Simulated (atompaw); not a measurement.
# Au: PAW (atompaw) pseudisation with PBE, scalar-relativistic reference atom.

Au (Z = 79), PAW, made with atompaw 4.2.0.5 (PBE, scalar-relativistic). Core [Kr] 4d10 4f14, reference 5s2 5p6 5d10 6s0.5 6p0.5. Waves: 5s (bound); 6s (bound); 5p (bound); 6p (bound); 5d (bound); 5d channel at -0.25 Ry. Local part: bessel scheme, radius 1.55 bohr. Core correction: smooth core density matched at 1.50 bohr. Augmentation charge: besselshape compensation charge, radius 2.10 bohr; PAW radius 2.30 bohr; waves and projectors: bloechl.

All-electron outer shells of the reference configuration (PBE, scalar-relativistic, ld1.x):

```
shell  level (eV)  outermost node (bohr)  outermost maximum (bohr)
   4d     -327.06                   0.20                      0.41
   5s     -109.54                   0.48                      0.84
   4f      -82.28                      –                      0.37
   5p      -60.97                   0.52                      0.96
   5d       -8.02                   0.56                      1.21
   6s       -6.63                   1.11                      2.29
   6p       -1.37                   1.32                      3.51
```

Calculated quality:

```json
{
  "Cutoffs needed": "35 Ry and 45 Ry (the cutoffs (Ry, on a coarse ladder) from which the occupation-weighted sum of valence levels, in a spherical-Bessel basis at the reference potential, stays within 10 and 1 mRy of its value at 400 Ry)",
  "Ghost test": "no extra level below or beside the all-electron valence levels (s, p, d, f tested) (spherical-Bessel basis up to 400 Ry, 20 bohr box)",
  "Lowest eigenvalue of the overlap operator": "0.01 (d channel)",
  "Overlap eigenvalues printed by atompaw (projector basis)": "0.00761, 0.49, 1.12, 1.34, 2.6, 13.2",
  "Share of each valence orbital outside the PAW sphere": "5s 0 %, 6s 65 %, 5p 1 %, 6p 93 %, 5d 14 %"
}
```

Generation and tests took about 15 s on one core of a shared server CPU.
